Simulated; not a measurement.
Calculated with an electronic-structure code (gas phase, PBE0-D4/def2-TZVP geometries, no zero-point term in ΔE). CCSD(T)/CBS adds triple-zeta CCSD(T) − MP2 to the extrapolated MP2 energy (def2 sets, frozen cores). def2 core potentials past Kr. For Sb outer-core shells are correlated without core-valence functions, which leaves a few kJ/mol of doubt a bond. One conformer a species, not always the lowest.

Reaction (redistribution): `FB(F)[CH2][SbH2]` + `CBN` → `NB(F)F` + `CB[CH2][SbH2]`

```csv
species,HF/def2-TZVPP energy (Eh)
`FB(F)[CH2][SbH2]`,-503.25967
`CBN`,-120.59469
`NB(F)F`,-279.48591
`CB[CH2][SbH2]`,-344.36100
```

Question: Work out ΔE.

Answer: ΔE = (-279.48591) + (-344.36100) − (-503.25967) − (-120.59469) = 0.00745 Eh = +19.6 kJ/mol. CCSD(T)/CBS gives +14.3 kJ/mol.

Largest T1 diagnostic among the species: 0.013.

The D4 term adds −4.7 kJ/mol with B3LYP and −2.6 kJ/mol with PBE0; it sums over pairs of atoms, weighted by their polarisabilities, and B3LYP, whose exchange is more repulsive, gets the larger term. In def2-TZVPP, CCSD(T) changes the Hartree–Fock value by −3.4 kJ/mol (the triples alone add −0.5 kJ/mol) and MP2 changes it by −7.0 kJ/mol.

B3LYP here is the variant with VWN-RPA as its local correlation; programs differ in this.

Wall-clock times of runs on species here (6 to 12 atoms): PBE0-D4/def2-TZVPP single point (4 runs), 1.7 to 2.3 s each; CCSD(T)/def2-TZVPP single point (4 runs), 20 s to 3.3 min each. They ran on 2 to 4 threads of Intel Xeon Platinum 8488C (where recorded). Some hosts were shared, so the times are rough. The program was a development build.
